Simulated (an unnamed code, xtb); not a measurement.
## Ranking isomers of C4H8B2F2

4 gas-phase structures of C4H8B2F2, from a drawn sample of its isomers (lower ones may exist). Each was relaxed with GFN2-xTB; where two conformers were screened, the lower at r2SCAN-D4/def2-SVP is listed:

A. `B/C(=C\C)CB(F)F`, a singlet
B. `BCC/C=C/B(F)F`, a singlet
C. `FB(F)[C@@H]1BCCC1`, a singlet
D. `B/C(C)=C(\C)B(F)F`, a singlet

**Question.** Make a reasoned guess at their ranking by r2SCAN-D4/def2-SVP single-point energy.

**Answer.** Calculated order at r2SCAN-D4/def2-SVP: C (0.0), A (27.7), B (30.9), D (31.5) kcal/mol. Less than 1 kcal/mol parts B and D, so the order within that pair means little.

Energies above the lowest of each column, in kcal/mol; the last columns are at B3LYP-D3(BJ)/def2-SVP geometries and were run for some of them only (a dash: not run or not comparable):

```json
{"structure": "C", "GFN2-xTB": "0.0", "HF/STO-3G": "0.0", "r2SCAN-D4/def2-SVP": "0.0", "B3LYP-D3(BJ)/def2-SVP": "0.0", "CCSD(T)/def2-SVP + ΔMP2/def2-TZVPP": "0.0"}
{"structure": "A", "GFN2-xTB": "21.1", "HF/STO-3G": "48.8", "r2SCAN-D4/def2-SVP": "27.7", "B3LYP-D3(BJ)/def2-SVP": "23.0", "CCSD(T)/def2-SVP + ΔMP2/def2-TZVPP": "23.3"}
{"structure": "B", "GFN2-xTB": "23.3", "HF/STO-3G": "50.4", "r2SCAN-D4/def2-SVP": "30.9", "B3LYP-D3(BJ)/def2-SVP": "26.4", "CCSD(T)/def2-SVP + ΔMP2/def2-TZVPP": "26.0"}
{"structure": "D", "GFN2-xTB": "22.0", "HF/STO-3G": "50.2", "r2SCAN-D4/def2-SVP": "31.5", "B3LYP-D3(BJ)/def2-SVP": "–", "CCSD(T)/def2-SVP + ΔMP2/def2-TZVPP": "–"}
```

Every level run on C puts it lowest or level with the lowest. Flexible structures stand in one conformer each, not always the lowest. Frequencies (GFN2-xTB) were run for A, B, C alone. ΔMP2 is the change of the MP2 energy from the smaller to the larger basis.

Over these structures GFN2-xTB departs from r2SCAN-D4/def2-SVP by 3.0 kcal/mol on average once a common shift is removed. The r2SCAN-D4/def2-SVP energy: about 2.2 s on a shared host. (unnamed code, xtb 6.7.1.)

Hardware used for the timed run behind this: 4 threads of Arm Neoverse V1. The machine was shared, and the unnamed code was a development build.
